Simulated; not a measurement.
The numbers below are computed, except where a source is named.
These are the eigenvalues of the occupied orbitals of an atom or ion with whole-number occupations (eV). Level of theory: Dirac Kohn-Sham, PBE, spin-unpolarised, spherical densities, point nucleus (a radial shooting solver on a logarithmic mesh with Libxc functionals).

orbital  eigenvalue
1s1/2     -115842.2
2s1/2     -21639.03
2p1/2     -20859.88
2p3/2     -17030.03
3s1/2     -5467.009
3p1/2     -5114.235
3p3/2     -4231.751
3d3/2     -3675.739
3d5/2     -3496.820
4s1/2     -1398.046
4p1/2     -1239.357
4p3/2     -1009.308
4d3/2     -757.3547
4d5/2     -715.0758
4f5/2     -384.0496
4f7/2     -373.0376
5s1/2     -315.7736
5p1/2     -254.3204
5p3/2     -199.9937
5d3/2     -110.3329
5d5/2     -102.2906
6s1/2      -54.8568
6p1/2      -37.1240
6p3/2      -28.1807
5f5/2      -10.8177
7s1/2       -9.8920

Which element is it, and in what charge state? The configuration may be excited. Open shells, if any, fill j = l - 1/2 first.

Answer. Z = 92, uranium, charge +1: U+ in [Rn] 5f3 7s2. The list shows which subshells hold electrons but not how many an open one holds; the 1s level, -4257.1 hartree, gives Z - s = 92.3 by -(Z - s)^2/2, which with screening and relativity narrows Z to a few neighbours, and the depths of the outer levels then fix element, charge and occupations together.

The run behind this took 4.9 s of wall time on one thread (processor not recorded).
